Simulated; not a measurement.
Start from `C[O][Sn]([F])([Cl])[N](C)C` and change one atom or group to get `C[O][Sn]([OH])([F])[Cl]`.

PBE0-D4/def2-TZVP geometries, multiplicity 1. Each molecule was computed in one conformer, which needn't be the lowest.

Elements past krypton have def2 core potentials.

| property | `C[O][Sn]([F])([Cl])[N](C)C` |
| --- | --- |
| LUMO energy (B3LYP/def2-TZVPP) / eV | -2.12 |
| LUMO energy (PBE0/def2-TZVPP) / eV | -1.80 |
| HOMO–LUMO gap (ωB97M-V/def2-TZVPP) / eV | 9.59 |
| HOMO–LUMO gap (B3LYP/def2-TZVPP) / eV | 4.69 |
| size of the dipole moment (PBE/def2-TZVPP) / D | 3.39 |
| LUMO energy (ωB97M-V/def2-TZVPP) / eV | 0.25 |

What does the change do to each property? (An estimate is asked.)

The calculation gave: 
| property | `C[O][Sn]([OH])([F])[Cl]` | shift |
| --- | --- | --- |
| LUMO energy (B3LYP/def2-TZVPP) / eV | -2.68 | -0.56 |
| LUMO energy (PBE0/def2-TZVPP) / eV | -2.34 | -0.54 |
| HOMO–LUMO gap (ωB97M-V/def2-TZVPP) / eV | 10.86 | 1.27 |
| HOMO–LUMO gap (B3LYP/def2-TZVPP) / eV | 5.78 | 1.09 |
| size of the dipole moment (PBE/def2-TZVPP) / D | 2.41 | -0.98 |
| LUMO energy (ωB97M-V/def2-TZVPP) / eV | -0.27 | -0.52 |

With PBE0 the HOMO falls by 1.69 eV and the LUMO falls by 0.54 eV, so the gap widens by about 1.15 eV. PBE moves the HOMO by -1.39 eV and ωB97M-V by -1.79 eV. Dipoles are sizes alone; their direction can turn.

B3LYP here is the variant with VWN-RPA as its local correlation; programs differ in this.

Positive LUMOs are unbound, so they and the gaps depend on the basis.

Wall-clock times of runs on species here (10 to 17 atoms): PBE0-D4/def2-TZVPP single point (2 runs), 1.7 to 2.4 s each; PBE0-D4/def2-TZVP relaxation (2 runs), 22 to 61 s each. They ran on one NVIDIA H100 GPU, with 2 to 3 threads of AMD EPYC 7R13 (where recorded). Some hosts and some GPUs were shared, so the times are rough. The program was a development build.
